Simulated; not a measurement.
Reactions of CH5BrOSi, SMILES `OC([SiH3])Br`.

Computed with an electronic-structure code on PBE0-D4/def2-TZVP structures; ΔE is electronic, products minus reactants. CBS: MP2 limit from def2 TZ/QZ plus the TZ coupled-cluster correction, frozen cores. This one scheme is used for every species, atoms too. No spin–orbit coupling; open shells (•) take unrestricted orbitals. Spin–orbit coupling would lower the free atoms: a little for C, O, Si; clearly for Br. Elements past krypton have def2 core potentials. For Br, Te outer-core shells are correlated without core-valence functions, so the limit isn't a true one: a few kJ/mol of doubt a bond, and 10 to 20 or more in all where bonds break to atoms. Scalar relativity is left out up to krypton. Each species was taken in one conformer, which may not be the lowest.

| reaction | MP2/CBS(def2) (kJ/mol) | CCSD(T)/CBS(def2) (kJ/mol) |
| --- | --- | --- |
| `OC([SiH3])Br` + HCl → `OC([SiH3])Cl` + HBr | 12 | 10 |
| `OC([SiH3])Br` + HCl → `[SiH3]C(Cl)Br` + H₂O | -23 | -14 |
| `OC([SiH3])Br` → `OC[SiH2]Br` | -139 | -134 |
| `OC([SiH3])Br` → Br• + C• + 5 H• + O• + Si• | 2940 | 2901 |
| `OC([SiH3])Br` + H₂O → `OC(O)Br` + SiH₄ | 46 | 40 |
| `OC([SiH3])Br` + HCl → `OC(Cl)Br` + SiH₄ | 45 | 46 |
| `OC([SiH3])Br` + H–F → `FC([SiH3])Br` + H₂O | 21 | 17 |
| `OC([SiH3])Br` + H₂Te → `OC([SiH3])[TeH]` + HBr | -18 | -13 |

Largest T1 diagnostic: 0.012, for Si•.

Wall times of runs on species here (2 to 10 atoms): PBE0-D4/def2-TZVP vibrational analysis (11 runs), 0.8 s to 2.4 min each; PBE0-D4/def2-TZVP relaxation (14 runs), 0.65 to 50 s each. They ran on 2 to 4 threads of various AMD EPYC and Arm Neoverse processors (where recorded). Some hosts were shared with other jobs. The program was a development build.
